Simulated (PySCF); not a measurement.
A mixed set of molecules. Computed, not measured: TDDFT wB97X-D/def2-SVPD, vertical, gas phase, core orbitals frozen in the response (PySCF 2.14.0, density-fitted response routines). Geometries: GFN2-xTB; one conformer of each isolated species. Triplets are in the Tamm–Dancoff approximation. 'Strongest' means the level of largest summed f among the lowest 8 singlets; it needn't be the same kind of state in each. Ions are computed without counter-ions or solvent.

Problem. Rank by computed lowest singlet excitation energy, lowest first.
A. `Cc1cpc(F)cp1`
B. `C=N/C(=C\C(=O)[S-])OC`
C. `[C@H]1(C)[P@](=O)(CC1)C`
D. `C=CPCCOC`
E. `C=C/C=N/NC1CC1`

Solution. B (2.45 eV), A (4.10 eV), E (4.98 eV), D (5.84 eV), C (7.47 eV).

```
               SMILES  S1 (eV)  gap (eV)  T1 (eV)  strongest (eV)  first f ≥ 0.01 (nm)    S1 mainly
C=N/C(=C\C(=O)[S-])OC     2.45      6.54     1.40            4.57                  505    H→L (84%)
         Cc1cpc(F)cp1     4.10      7.75     2.45            5.37                  302    H→L (61%)
       C=C/C=N/NC1CC1     4.98      8.54     2.85            4.98                  249    H→L (96%)
             C=CPCCOC     5.84     10.02     4.22            5.84                  212    H→L (94%)
C[C@@H]1CC[P@@]1(C)=O     7.47     11.37     7.16            8.06                  166  H→L+1 (26%)
```

H and L stand for HOMO and LUMO.

- `C=N/C(=C\C(=O)[S-])OC`: Löwdin shares by element: HOMO sulfur 54%, carbon 12% or more, nitrogen 12%, oxygen 7% or more; LUMO carbon 30% or more, nitrogen 22%, sulfur 18% (atoms not listed hold the other 30%).
- `Cc1cpc(F)cp1`: Löwdin shares by element: HOMO phosphorus 48%, carbon 28% or more (atoms not listed hold the other 24%); LUMO phosphorus 57%, carbon 21% or more (atoms not listed hold the other 22%).
- `C=C/C=N/NC1CC1`: Löwdin shares by element: HOMO nitrogen 42%, carbon 31% or more (atoms not listed hold the other 26%); LUMO carbon 52% or more, nitrogen 25% or more (atoms not listed hold the other 23%).
- `C=CPCCOC`: Löwdin shares by element: HOMO phosphorus 47%, carbon 37% or more (atoms not listed hold the other 16%); LUMO carbon 64% or more, phosphorus 11%, hydrogen 6% or more (atoms not listed hold the other 19%).
- `C[C@@H]1CC[P@@]1(C)=O`: Löwdin shares by element: HOMO oxygen 46%, carbon 22% or more, phosphorus 15% (atoms not listed hold the other 17%); LUMO carbon 36% or more, hydrogen 9% or more (atoms not listed hold the other 55%).

Timing: 5 timed runs behind this (TDDFT wB97X-D/def2-SVPD; inputs of 13 to 18 atoms) took 39 s to 2.2 min of wall time each (median 69 s), on one thread of various Arm Neoverse and Intel Xeon processors (where recorded). Some hosts were shared, so the times are rough.
